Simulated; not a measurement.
The numbers below are computed, except where a source is named.
All-electron atom: Fl in [Rn] 5f14 6d10 7s1 7p3 (a chosen configuration; the ground configuration is not known).

Level of theory: Dirac Kohn-Sham, LDA (Slater exchange, Perdew-Wang correlation), spin-unpolarised, spherical densities, finite nucleus; open shells fill j = l - 1/2 first; Fermi nuclear charge, rms radius 6.1 fm (estimated from 0.836 A^(1/3) + 0.57 fm) (a radial shooting solver on a logarithmic mesh with Libxc functionals).

Energy parts (eV):
part                       energy
total                 -1352995.97
kinetic                1971211.40
electron-nucleus      -3784234.03
Hartree                 479216.27
exchange-correlation    -19189.61

Orbitals (lengths in bohr, moments of r in powers of bohr; r(max) is where P^2 peaks):
| orbital | occ. | eigenvalue (eV) | r(max) | <r> | <1/r> | small-component weight |
|---|---|---|---|---|---|---|
| 1s1/2 | 2 | -200777.4 | 0.005027 | 0.009494 | 194.6 | 2.15e-01 |
| 2s1/2 | 2 | -41156.50 | 0.03345 | 0.03889 | 52.52 | 5.34e-02 |
| 2p1/2 | 2 | -40216.54 | 0.02145 | 0.02993 | 53.58 | 5.43e-02 |
| 2p3/2 | 4 | -28216.85 | 0.03386 | 0.04370 | 29.37 | 4.03e-02 |
| 3s1/2 | 2 | -11073.26 | 0.09667 | 0.1034 | 18.28 | 1.88e-02 |
| 3p1/2 | 2 | -10588.54 | 0.08755 | 0.09527 | 18.44 | 1.90e-02 |
| 3p3/2 | 4 | -7678.869 | 0.1115 | 0.1198 | 12.00 | 1.48e-02 |
| 3d3/2 | 4 | -6893.119 | 0.08411 | 0.1020 | 11.90 | 1.47e-02 |
| 3d5/2 | 6 | -6407.390 | 0.08991 | 0.1086 | 10.98 | 1.38e-02 |
| 4s1/2 | 2 | -3190.567 | 0.2143 | 0.2220 | 7.749 | 7.37e-03 |
| 4p1/2 | 2 | -2947.896 | 0.2082 | 0.2170 | 7.708 | 7.32e-03 |
| 4p3/2 | 4 | -2113.952 | 0.2519 | 0.2617 | 5.518 | 5.70e-03 |
| 4d3/2 | 4 | -1730.538 | 0.2378 | 0.2528 | 5.353 | 5.47e-03 |
| 4d5/2 | 6 | -1598.571 | 0.2489 | 0.2645 | 5.024 | 5.15e-03 |
| 4f5/2 | 6 | -1095.688 | 0.2027 | 0.2434 | 4.815 | 4.79e-03 |
| 4f7/2 | 8 | -1056.622 | 0.2074 | 0.2489 | 4.693 | 4.66e-03 |
| 5s1/2 | 2 | -843.7239 | 0.4257 | 0.4376 | 3.587 | 2.83e-03 |
| 5p1/2 | 2 | -733.2223 | 0.4283 | 0.4433 | 3.495 | 2.73e-03 |
| 5p3/2 | 4 | -490.3178 | 0.5101 | 0.5303 | 2.644 | 2.07e-03 |
| 5d3/2 | 4 | -327.9921 | 0.5254 | 0.5583 | 2.444 | 1.82e-03 |
| 5d5/2 | 6 | -294.0719 | 0.5481 | 0.5839 | 2.307 | 1.69e-03 |
| 6s1/2 | 2 | -161.3824 | 0.8379 | 0.8858 | 1.606 | 8.65e-04 |
| 6p1/2 | 2 | -120.3360 | 0.8751 | 0.9391 | 1.499 | 7.71e-04 |
| 5f5/2 | 6 | -101.4829 | 0.5842 | 0.6668 | 1.949 | 1.26e-03 |
| 5f7/2 | 8 | -94.0952 | 0.5964 | 0.6827 | 1.898 | 1.21e-03 |
| 6p3/2 | 4 | -67.4821 | 1.066 | 1.166 | 1.134 | 5.12e-04 |
| 6d3/2 | 4 | -20.0452 | 1.255 | 1.483 | 0.8797 | 3.14e-04 |
| 6d5/2 | 6 | -15.6642 | 1.331 | 1.597 | 0.8125 | 2.71e-04 |
| 7s1/2 | 1 | -15.6133 | 1.890 | 2.172 | 0.5975 | 1.44e-04 |
| 7p1/2 | 2 | -6.9620 | 2.200 | 2.681 | 0.4800 | 9.10e-05 |
| 7p3/2 | 1 | -2.7265 | 3.066 | 3.890 | 0.3232 | 3.92e-05 |

The highest occupied level is 7p3/2 at -2.727 eV. The density falls to 0.001 e/bohr^3 at r = 4.77 bohr. The electron density at the nucleus is 4.175e+07 e/bohr^3. Summed over all electrons, <r^2> = 92.79 bohr^2, which gives a Langevin (diamagnetic) susceptibility term of -73.5 x 10^-6 cm^3/mol.

Cost: the calculation behind this needed 0.25 s of wall time on one thread (processor not recorded).
